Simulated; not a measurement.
CH3BCl, SMILES `C[B-]Cl` (lower singlet) (charge -1, multiplicity 1). This singlet lies 0.75 eV below the relaxed triplet at the level frozen-core SC-NEVPT2@CASSCF(2e,2o)/aug-cc-pVTZ.

Cartesian coordinates (Å):
SMILES: C[B-]Cl
```xyz
6

C     -0.5182     0.0800     0.0469
B      0.8968     0.7655     0.3181
Cl     2.1883    -0.5199    -0.2835
H     -0.5867    -0.8710     0.5999
H     -0.6219    -0.1679    -1.0220
H     -1.3583     0.7132     0.3406
```
Charge -1, spin multiplicity 1.

The restricted HF start is unstable towards unrestricted orbitals.

Task: Give the natural occupations of the active orbitals, the CASSCF energy and the corrected energy for frozen-core SC-NEVPT2@CASSCF(2e,2o)/aug-cc-pVTZ // B3LYP-D3(BJ)/def2-TZVPD run with an electronic-structure code.

Result: 
natural occupations: 1.90, 0.10
CASSCF energy: -523.8230 Ha
corrected energy: -524.2893 Ha
